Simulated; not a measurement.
Reactions of CH₆AlFSi, SMILES `C[SiH2][AlH][F]`.

Program: an electronic-structure code. Geometries: PBE0-D4/def2-TZVP. ΔE: electronic, gas phase. CCSD(T)/CBS is the MP2 limit (def2-TZVPP, def2-QZVPP) plus CCSD(T) − MP2 in def2-TZVPP, frozen cores. This one scheme is used for every species. Functionals use def2-TZVPP. def2 core potentials past Kr. For Ga, Sn outer-core shells are correlated without core-valence functions, which leaves a few kJ/mol of doubt a bond. Scalar relativity is left out up to krypton. One conformer a species, not always the lowest. Close contacts that the SMILES don't draw, and that count in the energies: Al···F 1.96 Å in `[F][AlH][SiH2][SiH2][AlH2]`.

```
                                                                                             reaction  CCSD(T)/CBS(def2) (eV)
                            `C[SiH2][AlH][F]` + `FC1=C[SiH2]1` → `C[SiH2]C1=C[SiH2]1` + `[F][AlH][F]`                   -3.12
            `C[SiH2][AlH][F]` + `[CH3][AlH][SiH2][SnH3]` → `C[SiH2][AlH][SnH3]` + `[CH3][AlH][SiH2]F`                       ?
              `C[SiH2][AlH][F]` + `[SiH3][Al]([Cl])[Cl]` → `C[SiH2][Al]([F])[SiH3]` + `[Cl][AlH][Cl]`                    0.04
                                           `C[SiH2][AlH][F]` + `CBBC` → `C[BH][AlH][F]` + `CB[SiH2]C`                       ?
`C[SiH2][AlH][F]` + `[CH3][Sn]([CH3])([CH3])[Cl]` → `[CH3][AlH][SiH2]C` + `[CH3][Sn]([CH3])([F])[Cl]`                    1.18
                                               `C[SiH2][AlH][F]` + CH₃OH → `C[O][AlH][F]` + `C[SiH3]`                   -1.48
      `C[SiH2][AlH][F]` + `[AlH2][SiH2][SiH2][GaH2]` → `[F][AlH][SiH2][SiH2][AlH2]` + `C[SiH2][GaH2]`                   -0.57
                                                     `C[SiH2][AlH][F]` + H₂ → `[F][AlH2]` + `C[SiH3]`                   -0.21
                                          `C[SiH2][AlH][F]` + `O=CCO` → `C[SiH2][AlH][CH2]O` + `O=CF`                       ?
                                             `C[SiH2][AlH][F]` + CH₃NH₂ → `C[NH][AlH][F]` + `C[SiH3]`                   -1.03
```

Fill in the missing values. (An estimate is asked.)

Computed: `C[SiH2][AlH][F]` + `[CH3][AlH][SiH2][SnH3]` → `C[SiH2][AlH][SnH3]` + `[CH3][AlH][SiH2]F`: +0.68 eV; `C[SiH2][AlH][F]` + `CBBC` → `C[BH][AlH][F]` + `CB[SiH2]C`: +0.44 eV; `C[SiH2][AlH][F]` + `O=CCO` → `C[SiH2][AlH][CH2]O` + `O=CF`: +2.19 eV.

Largest T1 diagnostic: 0.016, for `O=CF`.

Wall-clock times of runs on species here (2 to 14 atoms): PBE0-D4/def2-TZVPP single point (29 runs), 0.05 to 14 s each on 2 to 4 threads, plus one NVIDIA H100 GPU for one of the runs; MP2/def2-QZVPP single point (22 runs), 4.1 to 45 s each on 2 to 4 threads, plus one NVIDIA H100 GPU for 2 of the runs; PBE0-D4/def2-TZVP relaxation (29 runs), 0.15 s to 3.2 min each on 2 to 4 threads, plus one NVIDIA H100 GPU for 2 of the runs; PBE0-D4/def2-TZVP vibrational analysis (22 runs), 0.15 s to 3.9 min each on 2 to 4 threads, plus one NVIDIA H100 GPU for one of the runs. They ran on various AMD EPYC and Arm Neoverse processors (where recorded). Some hosts and some GPUs were shared, so the times are rough. The program was a development build.
